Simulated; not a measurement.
Ideal-gas functions of CH₃AlBrF, SMILES `F[CH2][AlH][Br]` at 500 K and 1 bar, from a frequency run at PBE0-D4/def2-TZVP.

Molar mass 140.92 g/mol, point group Cs (symmetry number 1), electronic degeneracy 1, moments of inertia 70.405, 323.11, 390.42 u Å². Harmonic wavenumbers (cm⁻¹, unscaled): 63, 79, 305, 374, 402, 554, 650, 694, 1062, 1243, 1275, 1449, 1953, 3007, 3050.

Use S(trans) = R[1.5 ln M + 2.5 ln T − 1.1517]; rotational temperatures θ = 24.2544 K / I; S(rot) = R[ln(√π/σ · √(T³/θAθBθC)) + 1.5]; for each mode x = 1.438777 ν̃/T, S = R[x/(eˣ − 1) − ln(1 − e⁻ˣ)] and H = RT x/(eˣ − 1); 1 cm⁻¹ = 0.0119627 kJ/mol; R = 8.31446 J/(mol·K).

By hand: the entropy, in J/(mol·K).

Translation 181.3. Rotation: θ = 0.3445, 0.0751, 0.0621 K, giving 121.5. Vibration, mode by mode: 22.52, 20.65, 9.66, 8.09, 7.55, 5.27, 4.22, 3.82, 1.66, 1.09, 1.01, 0.67, 0.20, 0.01, 0.01, in all 86.5. Electronic 0.0. Sum 389.3 J/(mol·K).

By hand: H − E and G − E in kJ/mol, counted from the electronic energy.

Zero-point energy ½ × 16160 × 0.0119627 = 96.7; thermal vibration 20.8; translation, rotation and pV give 4 RT = 16.6. H − E = 134.1 kJ/mol, and G − E = 134.1 − 500 × 389.3/1000 = -60.6 kJ/mol.

Vibration gives 22 % of the entropy, 43.2 J/(mol·K) of it from the modes under 150 cm⁻¹: soft modes count most, and the harmonic formula is weakest for them. The sum counts one conformer and one mirror image; others add a mixing term.

Wall times of runs on this molecule (7 atoms): PBE0-D4/def2-TZVP relaxation, 19 s; PBE0-D4/def2-TZVP vibrational analysis, 70 s. They ran on 2 threads of Intel Xeon Platinum 8581C. The hosts were shared with other jobs. The program was a development build.
